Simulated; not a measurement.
Calculated with an electronic-structure code (gas phase, PBE0-D4/def2-TZVP geometries, no zero-point term in ΔE). CBS: MP2 limit from def2 TZ/QZ plus the TZ coupled-cluster correction, frozen cores. This one scheme is used for every species. DFT in def2-TZVPP. For Br outer-core shells are correlated without core-valence functions, which leaves a few kJ/mol of doubt a bond. Scalar relativity is left out up to krypton. Each species was taken in one conformer, which may not be the lowest.

`O[SiH](Br)O[SiH3]` + CH₃OH → `CO[SiH](Br)O[SiH3]` + H₂O  (ligand exchange at the Si–O bond)

`O[SiH](Br)O[SiH3]`:

```xyz
10

O    -1.670   -1.830   -0.029
Si   -0.140   -1.322   -0.220
Br    0.241   -0.859   -2.366
O     0.180    0.015    0.629
Si    0.658    1.587    0.556
H    -2.384   -1.324   -0.420
H     0.729   -2.426    0.206
H    -0.356    2.390   -0.173
H     1.967    1.693   -0.133
H     0.776    2.076    1.950
```

CH₃OH:

Cartesian coordinates in Å:
```
C 0.124 0.334 -0.011
O -0.187 -0.915 0.562
H 0.576 0.942 0.772
H -0.767 0.859 -0.378
H 0.844 0.249 -0.834
H -0.589 -1.468 -0.111
```

`CO[SiH](Br)O[SiH3]`:

```xyz
13

C    -1.220   -1.146    1.896
O    -0.923   -0.450    0.704
Si    0.267   -0.808   -0.336
Br    2.202   -0.875    0.763
O     0.314    0.339   -1.463
Si    0.716    1.912   -1.739
H    -2.084   -0.666    2.356
H    -0.378   -1.107    2.592
H    -1.467   -2.194    1.695
H     0.080   -2.123   -0.974
H     0.635    2.694   -0.481
H     2.096    1.974   -2.279
H    -0.239    2.451   -2.735
```

H₂O:

Z-matrix (Å, degrees):
```
O
H 1 0.960
H 1 0.960 2 105.1
```

```tsv
level	ΔE (kJ/mol)	difference from CCSD(T)/CBS
PBE-D4	-1.0	4.6
PBE0-D4	-1.6	4.0
ωB97M-V	-1.6	4.0
PBE	3.2	8.8
r2SCAN	0.3	5.9
HF/def2-TZVPP	1.8	7.4
SCS-MP2/def2-TZVPP	-3.4	2.2
CCSD(T)/def2-TZVPP	-3.8	1.8
HF/CBS(def2)	0.9	6.5
CCSD/CBS(def2)	-4.7	0.9
CCSD(T)/CBS	-5.6	0
```

Largest T1 diagnostic among the species: 0.010.

In def2-TZVPP, CCSD(T) changes the Hartree–Fock value by −5.6 kJ/mol (the triples alone add −0.8 kJ/mol) and MP2 changes it by −6.8 kJ/mol. The D4 term adds −6.5 kJ/mol with B3LYP and −3.9 kJ/mol with PBE0; it sums over pairs of atoms, weighted by their polarisabilities, and B3LYP, whose exchange is more repulsive, gets the larger term.

B3LYP here is the variant with VWN-RPA as its local correlation; programs differ in this.

CCSD(T)/CBS has its own doubt, a few kJ/mol and more with outer-core shells, so smaller differences from it don't rank the levels.

Wall-clock times of runs on species here (3 to 13 atoms): PBE-D4/def2-TZVPP single point (4 runs), 0.25 to 8 s each on 2 to 4 threads, plus one NVIDIA H100 GPU for one of the runs; B97M-V/def2-TZVPP single point (3 runs), 0.55 to 7.5 s each on 2 to 4 threads; CCSD(T)/def2-TZVPP single point (4 runs), 0.3 s to 3.7 min each on 2 to 4 threads, plus one NVIDIA H100 GPU for one of the runs; PBE0-D4/def2-TZVP relaxation (4 runs), 0.8 s to 4.5 min each on 2 to 4 threads, plus one NVIDIA H100 GPU for one of the runs. They ran on AMD EPYC 7B13 or AMD EPYC 7R13 (where recorded). Some hosts and some GPUs were shared, so the times are rough. The program was a development build.
